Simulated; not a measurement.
Question: Numerical settings for neutral nobelium, [Rn] 5f14 7s2. All-electron calculation, non-relativistic Kohn-Sham, r2SCAN, spin-polarised, spherical densities, point nucleus; meta-GGA in the generalised Kohn-Sham scheme; relativity is left out, which matters for an element this heavy. Program: a radial shooting solver on a logarithmic mesh with Libxc functionals. The defaults (mesh step 0.008 in ln r, mesh end at 40 bohr or more with all orbitals vanishing there, Anderson mixing 0.5 over 9 steps, residual threshold near 1e-9 with the energy settled to 1e-9 hartree or 1e-11 of itself, here a cap of 84 iterations) give E = -32795.097 hartree and 7s at -3.443 eV in 12 iterations. Run on one thread of a shared host, so times are rough (Arm Neoverse V1): 0.29 s of CPU time, 0.29 s wall, 12 iterations on 2728 mesh points. One setting is changed at a time: mesh step in ln r 0.2; mesh step in ln r 0.05; mesh step in ln r 0.12; mesh end (bohr) 1; mesh end (bohr) 2; residual threshold 0.1; residual threshold 1e-05; mixing 2.5; linear mixing, mixing 1; linear mixing, mixing 0.05; mixing history 2; iteration cap 8. Which runs fail to converge, and which converge to a wrong energy?

Answer: Not converged within the cap: mesh step in ln r 0.2; mesh step in ln r 0.12; linear mixing, mixing 1; linear mixing, mixing 0.05; iteration cap 8. Settled on a wrong energy, with an occupied level pushed above zero by the early mesh end: mesh end (bohr) 1 (+531 hartree); mesh end (bohr) 2 (+28 hartree). Apart from these: settings that end as converged yet miss the energy by more than 1 mhartree: mesh step in ln r 0.05 (+0.00136 hartree).
